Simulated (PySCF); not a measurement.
# Two-component Hartree-Fock for Np⁸⁹⁺ (neptunium, charge +89)

Start: [He] 2s2. Calculated with PySCF 2.14 in an uncontracted even-tempered set (16 s from 22 bohr⁻², ratio 2.6; 14 p from 29 bohr⁻², ratio 2.6; 7 d from 30 bohr⁻², ratio 2.8; 4 f from 560 bohr⁻², ratio 2.8): generalised Hartree-Fock with the X2C-1e Hamiltonian and a Gaussian nucleus; spin-orbit coupling (SO) screened by Boettger's factors.

```tsv
spinor shell	electrons	ε, screened SO (eV)	weight of nominal j (screened SO)	rms radius, screened SO (bohr)
1s1/2	2	-132043.8	1.000	0.0149
2s1/2	2	-33314.5	1.000	0.0586
```

```csv
quantity,screened SO
E (hartree),-12344.26580
M_J,0
⟨J²⟩,0.000
⟨L²⟩,0.000
⟨S²⟩,0.000
```

Breit and QED terms are absent; they matter most for the inner s and p1/2 levels.

Densities and radii are taken from the X2C orbitals without a picture-change correction, which distorts them close to the nucleus.
